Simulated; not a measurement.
A set of 12 reactions (ligand exchange), with CCSD(T)/CBS values in kJ/mol:

```json
{"reaction": "`C[C](C)([AlH2])S` + `CCO` → `CC[O][AlH2]` + `CC(C)S`", "ΔE": "-159.3"}
{"reaction": "`F[C@H]1O[Si@H]1[GeH3]` + `O[SiH](O)O` → `O[SiH](O)[O][GeH3]` + `FC1O[SiH2]1`", "ΔE": "-14.2"}
{"reaction": "`O[SiH](O)C[SiH](O)Cl` + `[OH][GeH3]` → `O[SiH](Cl)[O][GeH3]` + `C[SiH](O)O`", "ΔE": "-98.7"}
{"reaction": "`N[SiH2]BF` + `C[NH][GeH3]` → `C[N]([GeH3])BF` + `N[SiH3]`", "ΔE": "-179.8"}
{"reaction": "`FC[SiH2][AlH][Cl]` + `[NH2][AlH2]` → `FC[SiH2][NH][AlH2]` + `[AlH2][Cl]`", "ΔE": "-50.6"}
{"reaction": "`FCOC(F)[SiH3]` + `CC(=O)O` → `CC(=O)O[SiH3]` + `FCOCF`", "ΔE": "-109.7"}
{"reaction": "`C=C([SiH3])[SiH2]O` + `CC(O)=S` → `CC(=S)O[SiH2]O` + `C=C[SiH3]`", "ΔE": "-67.4"}
{"reaction": "`BN=CC` + `CCN[SiH2]Cl` → `BN(CC)[SiH2]Cl` + `CC=N`", "ΔE": "-19.1"}
{"reaction": "`C[O][In]([CH3])[F]` + H₂S → `C[O][In]([F])[SH]` + CH₄", "ΔE": "-90.9"}
{"reaction": "`B[SiH2]N=C` + HBr → `C=N[SiH2]Br` + BH₃", "ΔE": "-117.4"}
{"reaction": "`CCB(F)S` + `O[SiH3]` → `FB(S)O[SiH3]` + `CC`", "ΔE": "-126.4"}
{"reaction": "`N=CBN` + HBr → `NBBr` + `C=N`", "ΔE": "-79.7"}
```

Calculated with an electronic-structure code (gas phase, PBE0-D4/def2-TZVP geometries, no zero-point term in ΔE). CCSD(T)/CBS is the MP2 limit (def2-TZVPP, def2-QZVPP) plus CCSD(T) − MP2 in def2-TZVPP, frozen cores. This one scheme is used for every species. DFT in def2-TZVPP. B3LYP here is the variant with VWN-RPA as its local correlation; programs differ in this. def2 core potentials past Kr. For Br, Ge, In outer-core shells are correlated without core-valence functions, which leaves a few kJ/mol of doubt a bond. Scalar relativity is left out up to krypton. Each species was taken in one conformer, which may not be the lowest. Close contacts that the SMILES don't draw, and that count in the energies: Al···F 2.02 Å in `FC[SiH2][AlH][Cl]`; Al···F 2.01 Å in `FC[SiH2][NH][AlH2]`.

(1) Give the mean, mean absolute and largest difference (level minus CCSD(T)/CBS, kJ/mol) for: r2SCAN-D4, PBE0-D4, B3LYP-D4, ωB97X-V, ωB97M-V, B2PLYP, PBE0, B3LYP, SCS-MP2/def2-TZVPP, CCSD/def2-TZVPP, HF/def2-QZVPP, MP2/def2-QZVPP, HF/CBS(def2), MP2/CBS(def2). (Best estimate.)

The largest T1 diagnostic in the set is 0.017, for `CC(O)=S` (customary mark 0.02).

CCSD(T)/CBS is a level of theory with its own doubt, and the functionals carry their triple-zeta basis error, so these figures describe this set and don't rank the functionals.

Answers

(1) The program gave:
| level | mean | mean absolute | largest |
| --- | --- | --- | --- |
| r2SCAN-D4 | 3.2 | 4.9 | 17.3 |
| PBE0-D4 | 7.8 | 8.4 | 14.2 |
| B3LYP-D4 | 1.3 | 3.8 | 15.2 |
| ωB97X-V | 1.3 | 2.5 | -4.5 |
| ωB97M-V | 0.7 | 2.1 | 5.0 |
| B2PLYP | -1.7 | 3.9 | 10.8 |
| PBE0 | 7.8 | 8.3 | 17.6 |
| B3LYP | 1.4 | 6.5 | 21.5 |
| SCS-MP2/def2-TZVPP | -5.8 | 5.9 | -15.2 |
| CCSD/def2-TZVPP | -2.2 | 3.5 | -7.2 |
| HF/def2-QZVPP | -16.0 | 16.1 | -35.9 |
| MP2/def2-QZVPP | -3.9 | 4.0 | -11.2 |
| HF/CBS(def2) | -16.1 | 16.3 | -36.2 |
| MP2/CBS(def2) | -3.4 | 3.8 | -13.5 |

Wall times of runs on species here (2 to 15 atoms): PBE0-D4/def2-TZVPP single point (47 runs), 0.25 to 9.5 s each on 2 to 4 threads, plus one NVIDIA H100 GPU for 3 of the runs; r2SCAN-D4/def2-TZVPP single point (47 runs), 0.45 to 9.5 s each on 2 to 4 threads, plus one NVIDIA H100 GPU for 3 of the runs; wB97X-V/def2-TZVPP single point (47 runs), 0.45 to 14 s each on 2 to 4 threads, plus one NVIDIA H100 GPU for 3 of the runs; CCSD(T)/def2-QZVPP single point (10 runs), 4.3 s to 4.8 min each on 2 to 4 threads; PBE0-D4/def2-TZVP relaxation (47 runs), 0.6 s to 3 min each on 2 to 4 threads, plus one NVIDIA H100 GPU for 4 of the runs; PBE0-D4/def2-TZVP vibrational analysis (37 runs), 1.7 s to 3.3 min each on 2 to 4 threads. They ran on various AMD EPYC, Arm Neoverse and Intel Xeon processors (where recorded). Some hosts and some GPUs were shared, and the program was a development build.
